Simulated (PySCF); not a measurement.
# Solvent effects on NMR parameters

Structure with atom numbers: `[CH3:1][CH2:2][O:3][C:4](=[O:5])[c:6]1[cH:7][cH:8][cH:9][cH:10][cH:11]1`. Each H is labelled by its parent atom.

GIAO PBE0/pcSseg-1 in PySCF on one PBE0-D3(BJ)/def2-SVP conformer, non-relativistic, equivalent nuclei averaged. Solvents enter as an IEF-PCM continuum (chloroform with ε = 4.7, methanol with ε = 32.6, acetonitrile with ε = 35.7) around the gas-phase geometry. Shifts are referred to TMS computed in the same medium.

In chloroform, δ in ppm: C4 171.5, C9 140.9, C7/C11 137.0, C8/C10 134.9, C6 134.4, C2 62.2, C1 16.3, H(C7)/H(C11) 8.42, H(C9) 7.86, H(C8)/H(C10) 7.76, H(C2) 4.45, H(C1) 1.37. Dipole moment 2.35 D.

Question: How does each δ change in the more polar media?

Answer: 
| atoms | environment | Δδ, methanol | Δδ, acetonitrile |
| --- | --- | --- | --- |
| C4 | ester carbonyl carbon | +0.8 | +0.8 |
| C9 | aromatic CH | +1.0 | +1.0 |
| C7/C11 | aromatic CH | +0.2 | +0.2 |
| C8/C10 | aromatic CH | +0.7 | +0.7 |
| C6 | substituted aromatic carbon | 0.0 | 0.0 |
| C2 | sp3 CH2 bonded to O | +0.5 | +0.5 |
| C1 | methyl carbon | +0.2 | +0.2 |
| H(C7)/H(C11) | hydrogen on an aromatic CH | +0.01 | +0.01 |
| H(C9) | hydrogen on an aromatic CH | +0.10 | +0.11 |
| H(C8)/H(C10) | hydrogen on an aromatic CH | +0.09 | +0.09 |
| H(C2) | hydrogen on an sp3 CH2 bonded to O | +0.03 | +0.03 |
| H(C1) | hydrogen on a methyl carbon | +0.01 | +0.01 |

Changes are relative to chloroform. The dipole moment becomes 2.57 D in methanol, 2.58 D in acetonitrile.

Question: Which nuclei move most (in ppm), and what does the model miss?

Answer: C9 (aromatic CH, +1.0 ppm) in acetonitrile. A continuum only polarises the solute; specific hydrogen bonds, the anisotropy of aromatic solvents and changes of geometry or conformer are outside it.

Time and hardware: 3 timed runs behind this (PBE0/pcSseg-1 NMR shielding; inputs of 21 atoms) took 2.4 to 2.7 min of wall time each, on one thread (processor not recorded).
